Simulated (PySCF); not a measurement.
# Bond length, frequency and bond energy of AtPb by level of theory

State: ²Π (doublet), unpaired electrons π ↑. Set-up: basis At cc-pVDZ-PP with ECP60, Pb cc-pVDZ-PP with ECP60; scalar-relativistic core potentials; PySCF 2.14. De refers to At + Pb in their high-spin ground configurations, without counterpoise correction. The functionals are run spin-unrestricted. A positive dipole means At(−)Pb(+).

```
      Level  Re (Å)  ωe (cm⁻¹)  De (eV)  μ (D)
        UHF   2.953        133     1.50   4.20
    UHF-MP2   2.917        141     2.40    n/a
UHF-SCS-MP2   2.931        138     2.29    n/a
   UHF-CCSD   2.934        137     2.24    n/a
UHF-CCSD(T)   2.934        137     2.33    n/a
        PBE   2.924        136     2.93   2.61
       TPSS   2.923        136     2.90   2.80
     r²SCAN   2.910        139     2.78   2.88
    r²SCANh   2.904        140     2.72   2.98
      B3LYP   2.936        135     2.71   2.97
       PBE0   2.902        140     2.75   3.01
```

Problem. Which functional lies closest to UHF-CCSD(T) in De, which farthest, and by how much do they differ from it?

Solution. Closest is B3LYP (+0.2 pm in Re, -1.5 % in ωe, +0.38 eV in De against UHF-CCSD(T) in the same basis), farthest PBE (-1.0 pm in Re, -0.7 % in ωe, +0.60 eV in De). CCSD(T) converges more slowly with the basis than the functionals do and binds too weakly in this one, so the order can change at the basis-set limit.

Problem. What does the step from GGA to meta-GGA do here, going from PBE to r²SCAN?

Solution. r²SCAN less PBE: -1.4 pm in Re, +2.2 % in ωe, -0.15 eV in De. 

Problem. What does second-order correlation do here, going from UHF to UHF-MP2?

Solution. UHF-MP2 less UHF: -3.6 pm in Re, +6.0 % in ωe, +0.90 eV in De. Correlation nearly always deepens the well. The bond shortens, as in weak, metallic or heavy-atom bonds, where dispersion and the correlation of outer-core electrons pull the atoms together.

Correlated steps freeze 8 core orbitals. Correlated levels converge slowly with the basis: in double zeta they bind strong bonds too weakly, by up to about 1 eV, and carry superposition errors of some tenths. Spin–orbit coupling is left out, which matters for elements this heavy, above all for dissociation energies. The state was picked by a PBE0 search and need not be the measured ground state.

The whole job (state search and all levels along the bond) took about 2.3 min on 1 thread of Arm Neoverse V2 (shared host), peak memory 0.49 GiB.
